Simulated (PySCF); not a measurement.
# A ladder of Hamiltonians for Og¹¹²⁺ (oganesson, charge +112)

Occupied: 1s1/2, 2s1/2, 2p1/2. Hartree-Fock calculated with PySCF 2.14 in an even-tempered Gaussian basis (17 s from 47 bohr⁻², ratio 2.3; 16 p from 56 bohr⁻², ratio 2.3), Gaussian nucleus throughout. NR is non-relativistic, sf-X2C the spin-free one-electron X2C Hamiltonian, X2C adds the bare one-electron spin-orbit term, X2C-SNSO screens it by Boettger's factors, DC is four-component Dirac-Coulomb, and the Gaunt and Breit terms are added at first order (total energies over the DC spinors, levels after relaxing the spinors in that mean field). QED terms are absent. Levels marked empty are virtual spinors of this ion.

```json
{"level (eV)": "1s1/2", "X2C": "-239352.3", "X2C-SNSO": "-239374.2"}
{"level (eV)": "2s1/2", "X2C": "-61961.9", "X2C-SNSO": "-61968.0"}
{"level (eV)": "2p1/2", "X2C": "-61903.1", "X2C-SNSO": "-61531.7"}
{"level (eV)": "2p3/2 (empty)", "X2C": "-45449.0", "X2C-SNSO": "-45498.3"}
{"level (eV)": "3s1/2 (empty)", "X2C": "-25013.2", "X2C-SNSO": "-25014.5"}
```

Where do the four-component calculations put these levels?

1s1/2: DC -239868.2, DC+Gaunt -238753.6, DC+Breit -238785.7; 2s1/2: DC -62067.5, DC+Gaunt -61923.3, DC+Breit -61936.6; 2p1/2: DC -61712.6, DC+Gaunt -61423.0, DC+Breit -61442.3; 2p3/2 (empty): DC -45521.5, DC+Gaunt -45431.5, DC+Breit -45452.9; 3s1/2 (empty): DC -25040.2, DC+Gaunt -25002.0, DC+Breit -25007.6 (eV).

| Hamiltonian | E (hartree) | E − E(DC) (hartree) | CPU seconds |
| --- | --- | --- | --- |
| X2C | -27343.9101 | 15.8638 | 0.36 |
| X2C-SNSO | -27316.3181 | 43.4557 | 0.37 |
| DC | -27359.7738 | 0.0000 | 18 |
| DC+Gaunt | -27301.6043 | 58.1695 | 29 |
| DC+Breit | -27304.0536 | 55.7203 | 88 |

Weight of the small component: 1s1/2 0.237, 2s1/2 0.0612, 2p1/2 0.0620, 2p3/2 0.0456, 3s1/2 0.0245.

The whole ladder took 140 s of wall time on 1 thread of AMD EPYC 7R43 64-Core Processor (shared host), launched as `OMP_NUM_THREADS=1 python relrun3.py TASK.json OUT` (a driver that calls PySCF for each Hamiltonian).
